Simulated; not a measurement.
A set of 12 reactions (substitution), with CCSD(T)/CBS values in kJ/mol:

```tsv
reaction	ΔE
`O[SiH2]C[TeH]` + HCl → `O[SiH2]CCl` + H₂Te	49.8
`C[CH2][MgH]` + `O[SiH3]` → `CCO[SiH3]` + `[MgH2]`	49.5
`C[C@@H]1O[C@H]1F` + `N[SiH2][SiH2]N` → `CN[SiH2][SiH2]N` + `FC1CO1`	62.1
`CC(C)CCS` + `BS` → `BSCS` + `CC(C)C`	10.0
`CC(F)S` + `C#CO` → `C#COC(C)F` + H₂S	1.7
`C[SiH]([SiH3])[SeH]` + `COB(O)Cl` → `COB(Cl)OC` + `[SiH3][SiH2][SeH]`	97.3
`C=CC[TeH]` + `OB(O)O` → `C=CCOB(O)O` + H₂Te	60.4
`[OH][GaH][CH2][SiH3]` + `O[SiH2]O` → `O[SiH2]OC[SiH3]` + `[OH][GaH2]`	131.4
`CN([SiH2]O)[SiH2]Cl` + `NC[SiH2]Cl` → `CNC[SiH2]Cl` + `O[SiH2]N[SiH2]Cl`	-13.2
`CB(Cl)CF` + `[NH2][AlH][OH]` → `C[NH][AlH][OH]` + `FCBCl`	105.4
`CNC(C)=N` + H–F → `CC(=N)F` + CH₃NH₂	48.9
`[OH][GaH][CH2][SiH3]` + `OCS` → `OCSC[SiH3]` + `[OH][GaH2]`	42.6
```

Gas-phase electronic energies from the program, PBE0-D4/def2-TZVP geometries. CCSD(T)/CBS is the MP2 limit (def2-TZVPP, def2-QZVPP) plus CCSD(T) − MP2 in def2-TZVPP, frozen cores. This one scheme is used for every species. DFT in def2-TZVPP. B3LYP here is the variant with VWN-RPA as its local correlation; programs differ in this. def2 core potentials past Kr. For Ga, Mg, Se, Te outer-core shells are correlated without core-valence functions, which leaves a few kJ/mol of doubt a bond. Scalar relativity is left out up to krypton. One conformer a species, not always the lowest.

Give the mean, mean absolute and largest difference (level minus CCSD(T)/CBS, kJ/mol) for: r2SCAN-D4, PBE0-D4, ωB97X-V, B2PLYP, PBE, PBE0, B3LYP, MP2/def2-TZVPP, SCS-MP2/def2-TZVPP, CCSD(T)/def2-TZVPP, MP2/def2-QZVPP, HF/CBS(def2), MP2/CBS(def2), CCSD/CBS(def2). (Estimate.)

The program gave:
```json
{"level": "r2SCAN-D4", "mean": "-4.7", "mean absolute": "5.3", "largest": "-10.2"}
{"level": "PBE0-D4", "mean": "-4.1", "mean absolute": "4.4", "largest": "-10.0"}
{"level": "ωB97X-V", "mean": "-8.2", "mean absolute": "8.4", "largest": "-16.6"}
{"level": "B2PLYP", "mean": "-5.8", "mean absolute": "5.8", "largest": "-11.0"}
{"level": "PBE", "mean": "-6.3", "mean absolute": "7.1", "largest": "-13.6"}
{"level": "PBE0", "mean": "-5.1", "mean absolute": "5.4", "largest": "-12.2"}
{"level": "B3LYP", "mean": "-9.5", "mean absolute": "9.5", "largest": "-19.0"}
{"level": "MP2/def2-TZVPP", "mean": "2.7", "mean absolute": "3.2", "largest": "6.8"}
{"level": "SCS-MP2/def2-TZVPP", "mean": "-2.6", "mean absolute": "2.7", "largest": "-4.6"}
{"level": "CCSD(T)/def2-TZVPP", "mean": "-3.1", "mean absolute": "3.7", "largest": "-6.7"}
{"level": "MP2/def2-QZVPP", "mean": "4.4", "mean absolute": "4.7", "largest": "10.7"}
{"level": "HF/CBS(def2)", "mean": "-14.7", "mean absolute": "14.8", "largest": "-26.2"}
{"level": "MP2/CBS(def2)", "mean": "5.8", "mean absolute": "6.2", "largest": "13.5"}
{"level": "CCSD/CBS(def2)", "mean": "-1.0", "mean absolute": "1.6", "largest": "-3.2"}
```

The largest T1 diagnostic in the set is 0.015, for `[OH][GaH2]` (customary mark 0.02).

CCSD(T)/CBS is a level of theory with its own doubt, and the functionals carry their triple-zeta basis error, so these figures describe this set and don't rank the functionals.

Wall-clock times of runs on species here (2 to 18 atoms): PBE0-D4/def2-TZVPP single point (45 runs), 0.15 to 12 s each on 2 to 4 threads, plus one NVIDIA H100 GPU for 4 of the runs; r2SCAN-D4/def2-TZVPP single point (45 runs), 0.45 to 14 s each on 2 to 4 threads, plus one NVIDIA H100 GPU for 4 of the runs; wB97X-V/def2-TZVPP single point (45 runs), 0.4 to 21 s each on 2 to 4 threads, plus one NVIDIA H100 GPU for 4 of the runs; MP2/def2-QZVPP single point (33 runs), 4.1 to 46 s each on 2 to 4 threads, plus one NVIDIA H100 GPU for 4 of the runs; CCSD(T)/def2-TZVPP single point (45 runs), 0.25 s to 6 min each on 2 to 4 threads, plus one NVIDIA H100 GPU for 7 of the runs; PBE0-D4/def2-TZVP vibrational analysis (31 runs), 1.2 s to 4.3 min each on 2 to 4 threads. They ran on various AMD EPYC, Arm Neoverse and Intel Xeon processors (where recorded). Some hosts and some GPUs were shared with other jobs. The program was a development build.
